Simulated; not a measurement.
Problem. Charge is removed step by step from the 7s down level of neutral oganesson, starting from [Rn] 5f14 6d10 7s(up 1, down 1) 7p6. Calculated with a radial shooting solver on a logarithmic mesh with Libxc functionals: scalar-relativistic Kohn-Sham, LDA (Slater exchange, Perdew-Wang correlation), spin-polarised, spherical densities, finite nucleus; Fermi nuclear charge, rms radius 6.14 fm (estimated from 0.836 A^(1/3) + 0.57 fm). At the starting occupation the eigenvalue is -28.026 eV. Estimate the energy to remove one whole electron from this level, the eigenvalue at the end, and how far E(n) bends from a straight line.

Solution. Delta-SCF 32.729 eV; final eigenvalue -37.642 eV; the deviation from the straight line is -1.202 eV at 0.5 electron removed, the largest on the grid computed. Slater's transition state (half an electron removed) gives 32.708 eV. Integrating minus the eigenvalue over the occupation (Janak's theorem) gives 32.750 eV. In this scalar-relativistic scheme the density is built from large components alone, so the theorem holds only approximately. The mean slope of the eigenvalue, de/dn, is 9.62 eV per electron.

Timing: 9 timed runs behind this took 0.35 to 0.36 s of wall time each (median 0.35 s), on one thread (processor not recorded).
